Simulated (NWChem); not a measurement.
Species: C5H4O; SMILES C#C[C@H]1OC=C1

```xyz
10

C      0.0111    -2.4940    -0.3110
C      0.0021    -1.3494     0.0825
C     -0.0393     0.0103     0.5880
C     -1.0458     0.9834     0.0072
C      0.0175     1.6734    -0.4251
O      1.0183     0.8622     0.0397
H      0.0248    -3.5069    -0.6698
H      0.0349     0.0230     1.6888
H     -2.1287     1.0495    -0.0228
H      0.2495     2.5948    -0.9639
```
Atoms are numbered in this order, from 1.

Results from NWChem. The geometry was optimised at PBE0/def2-SVP.

Question: Predict the results for PBE/def2-TZVP. Quantities: highest occupied level (eV); orbital gap (eV); dipole (D).

Answer: 
| Item | Value |
|---|---|
| highest occupied level (eV) | -5.59 |
| orbital gap (eV) | 4.60 |
| dipole (D) | 1.10 |
